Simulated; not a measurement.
Series: Si29H36 with surface Si-H replaced by Si-Br. Gas-phase values, no solvent. Each species was relaxed from one start; no search for lower structures was made at this level. All members: neutral, multiplicity 1. Level: PBE-D3(BJ)/def2-SVP.

| species | k (number of Br groups) | HOMO–LUMO gap (eV) |
|---|---|---|
| Si29H36 nanodot | 0 | withheld |
| Si29H35(Br)1 nanodot, groups spread as far apart as possible | 1 | 3.60 |
| Si29H34(Br)2 nanodot, groups spread as far apart as possible | 2 | 3.46 |
| Si29H32(Br)4 nanodot, groups spread as far apart as possible | 4 | 3.46 |
| Si29H30(Br)6 nanodot, groups spread as far apart as possible | 6 | 3.12 |
| Si29H27(Br)9 nanodot, groups spread as far apart as possible | 9 | 2.78 |
| Si29H24(Br)12 nanodot, groups spread as far apart as possible | 12 | 2.62 |

Task: Fit HOMO–LUMO gap = a + b·x to the 6 complete rows by least squares, with x = k, the number of Br groups. Give a, b and the rms residual, and predict the withheld value.

Result: Means of the 6 rows: x̄ = 5.6667, ȳ = 3.1733 eV. Σ(x − x̄)² = 89.333 and Σ(x − x̄)(y − ȳ) = -8.3533, so b = -0.094 and a = ȳ − b·x̄ = 3.706 eV. The rms residual is 0.070 eV. At x = 0 the line gives 3.71 eV, outside the range of the fitted rows. The run for Si29H36 nanodot gave 3.78 eV, so the line is off by 0.07 eV, within twice the rms residual.

Codes: unnamed code.
